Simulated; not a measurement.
AlMe3 adduct: binding per atom (eV) at several levels, gas phase, relaxed structures. Binding counts from free atoms in the multiplicity of their measured ground term, without zero-point energy. The structures are stationary points that may keep the symmetry of their start. Correlated methods freeze inner cores and use unrestricted references for open shells.

```tsv
species	state	geometry	HF/STO-3G	PBE-D4/def2-SVP	PBE-D4/def2-TZVP	r2SCAN-D4/def2-TZVP	PBE0-D4/def2-SVP	MP2/def2-TZVP
Al(SeMe2)Me3 (C5H15AlSe)	singlet	PBE-D4/def2-SVP	3.75	3.79	3.78	3.74	3.76	3.62
Al(SMe2)Me3 (C5H15AlS)	singlet	PBE-D4/def2-SVP	3.78	3.83	3.81	3.78	3.80	3.65
Al(NHMe2)Me3 (C5H16AlN)	singlet	PBE0-D4/def2-SVP	3.74	3.89	3.86	3.82	3.85	3.70
```

Timing: 28 timed runs behind this (inputs of 22 to 23 atoms) took 1 to 39 s of wall time each (median 4.6 s), on one NVIDIA H100 GPU, with 2 threads of AMD EPYC 7R13. The hosts and some GPUs were shared, and the program was a development build.
